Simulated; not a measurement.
`B[SiH2]SC#N` at its PBE0-D4/def2-TZVP geometry, where that method's forces vanish. The species carries charge 0 and has multiplicity 1.

```xyz
9

B    -0.9913   -0.2345   -0.8577
Si    0.9597   -0.1508   -0.8735
S    -0.2979    1.1769    0.5108
C    -0.1309    0.2772    1.9271
N    -0.0324   -0.3030    2.9198
H    -1.5420    0.4414   -1.6766
H    -1.5548   -1.1037   -0.2700
H     1.7310    0.8027   -1.7081
H     1.8587   -0.9063    0.0281
```

(1) What forces (eV/Å) does r2SCAN-D4/def2-TZVPP give on these atoms in the Gaussian-basis code of the program? (Best estimate.)

## Answers

(1) The calculation gave: 
```
B1  -0.071 -0.048 -0.060
Si2  0.055 -0.016 -0.033
S3   0.002  0.023  0.080
C4  -0.055  0.373 -0.603
N5   0.053 -0.349  0.606
H6   0.013 -0.028  0.034
H7   0.014  0.042 -0.025
H8  -0.005 -0.010  0.010
H9  -0.007  0.013 -0.010
```

Wall-clock times of runs on this molecule (9 atoms): PBE0-D4/def2-TZVPP single point, 5 s; PBE0-D4/def2-TZVP vibrational analysis, 3.3 min. They ran on 2 threads of Arm Neoverse V1. The hosts were shared, so the times are rough. The program was a development build.
